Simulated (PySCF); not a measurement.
Choosing a molecule for a target property.

Species are written as SMILES; each is one conformer at its optimised geometry, gas phase, non-relativistic unless stated; the electronic structure was computed with PySCF and density fitting.

The conformers computed, where there is a choice (atom-mapped SMILES and torsion angles):
- `[CH3:1][CH2:2][CH2:3][Si@H:4]([Cl:5])[SiH2:6][NH2:7]`: C1–C2–C3–Si4 -60°, C2–C3–Si4–Cl5 -151°, C3–Si4–Si6–N7 88°, H–N7–Si6–Si4 40°, H–N7–Si6–Si4 -179°
- `[F:1][CH:2]([F:3])[C@@H:4]([Cl:5])[C@@H:6]([Cl:7])[C@H:8]1[CH2:9][SiH2:10]1`: F1–C2–C4–Cl5 -176°, C2–C4–C6–Cl7 174°, C4–C6–C8–C9 91°
- `[H]/[N:6]=[CH:5]/[C@:3]([NH:2][CH3:1])([CH3:4])[SiH2:7][CH3:8]`: C1–N2–C3–C4 47°, N2–C3–C5–N6 -15°, N2–C3–Si7–C8 -61°
- `[CH2:1]=[C:2]([SiH3:3])[Si@H:4]([SiH3:5])[C:6]#[C:7][CH2:8][CH3:9]`: C1–C2–Si4–Si5 117°
- `[CH3:1][CH2:2][N:3]([SiH3:4])[Si@H:5]([CH3:6])[Cl:7]`: C1–C2–N3–Si4 89°, C2–N3–Si5–C6 106°

(1) Wanted: HOMO–LUMO gap below 6.8 eV (PBE0/pcSseg-1) and smallest rotational constant below 1 GHz (GFN2-xTB), at GFN2-xTB geometries. Which candidate meets both?
A. `CCN([SiH3])[Si@H](C)Cl`
B. `CCC[Si@H](Cl)[SiH2]N`
C. `FC(F)[C@@H](Cl)[C@@H](Cl)[C@H]1C[SiH2]1`
D. `[H]/N=C/[C@@](C)(NC)[SiH2]C`
E. `C=C([SiH3])[Si@H]([SiH3])C#CCC`

Answers

(1) B. Computed values:
```csv
species,HOMO–LUMO gap,smallest rotational constant
[H]/N=C/[C@@](C)(NC)[SiH2]C,6.01 eV,1.082 GHz
CCC[Si@H](Cl)[SiH2]N,6.66 eV,0.677 GHz
C=C([SiH3])[Si@H]([SiH3])C#CCC,6.85 eV,0.374 GHz
FC(F)[C@@H](Cl)[C@@H](Cl)[C@H]1C[SiH2]1,7.17 eV,0.474 GHz
CCN([SiH3])[Si@H](C)Cl,7.41 eV,0.837 GHz
```

Cost: 5 timed runs behind this (PBE0/pcSseg-1 NMR shielding; inputs of 18 to 23 atoms) needed 43 s to 2.2 min of wall time each (median 65 s), on one thread of various Arm Neoverse processors. The hosts were shared with other jobs, which can slow a run.
